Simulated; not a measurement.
Total energies of W(CO)6 (WC6O6) from the program at PBE0-D4/def2-TZVP, gas phase (1 Eh = 27.2114 eV = 2625.5 kJ/mol). The reference geometry is relaxed at r2SCAN-D4/def2-SVP.

```json
{"state": "charge 0 singlet", "geometry": "reference", "energy (Eh)": "-746.77718"}
{"state": "charge 1 doublet", "geometry": "reference", "energy (Eh)": "-746.45512"}
{"state": "charge 1 doublet", "geometry": "relaxed at r2SCAN-D4/def2-SVP", "energy (Eh)": "-746.46479"}
{"state": "charge -1 doublet", "geometry": "reference", "energy (Eh)": "-746.79671"}
{"state": "charge 0 triplet", "geometry": "relaxed at r2SCAN-D4/def2-SVP", "energy (Eh)": "-746.65988"}
```

In the def2 sets W takes a core potential; there is no spin–orbit coupling.

Problem. Work out the vertical ionisation energy to the doublet.

Solution. E(charge 1 doublet) − E(charge 0 singlet) = -746.45512 − (-746.77718) = 0.32206 Eh = 8.76 eV. For comparison, −ε of the highest occupied level is 7.22 eV at this level, 1.54 eV less.

Problem. Work out the vertical electron affinity, to the doublet.

Solution. E(charge 0 singlet) − E(charge -1 doublet) = -746.77718 − (-746.79671) = 0.01953 Eh = 0.53 eV. The basis lacks diffuse functions, which makes affinities too small.

Problem. Give the fundamental gap IE − EA, the Mulliken electronegativity (IE + EA)/2 and the hardness (IE − EA)/2.

Solution. From the values in Eh: IE − EA = 0.32206 − 0.01953 = 0.30253 Eh = 8.23 eV; (IE + EA)/2 = 4.65 eV; (IE − EA)/2 = 4.12 eV. The HOMO–LUMO gap of the same run is 5.14 eV, 3.09 eV smaller than the fundamental gap.

Problem. How much does the charge 1 doublet relax, and what is the adiabatic ionisation energy?

Solution. Relaxation: -746.45512 − (-746.46479) = 0.00967 Eh = 0.26 eV. Adiabatic ionisation energy: 0.31239 Eh = 8.50 eV, without zero-point energy. 

Problem. Which of the charge 0 states is lowest, and how far above it are the others?

Solution. The singlet. triplet: -746.65988 − (-746.77718) = 0.11730 Eh = 308.0 kJ/mol. A quintet, which d6 allows, wasn't run and may lie lower.

At PBE0-D4/def2-TZVP the highest occupied level of the charge -1 doublet lies above zero (up to 1.05 eV). By energy differences its removal costs 0.53 eV (vertical, to the charge 0 singlet, at PBE0-D4/def2-TZVP); self-interaction error and the lack of diffuse functions both raise the level.

Cost: 5 timed runs behind this (PBE0-D4/def2-TZVP single point; inputs of 13 atoms) needed 13 s to 5.2 min of wall time each (median 2.4 min), on 4 threads of Intel Xeon 6975P-C. Launch command: `dft run in.yaml --threads 4 --pin off --events-out ev --progress --plain --max-ram 9574MiB`. The hosts were shared, so the times are rough. The program was a development build.
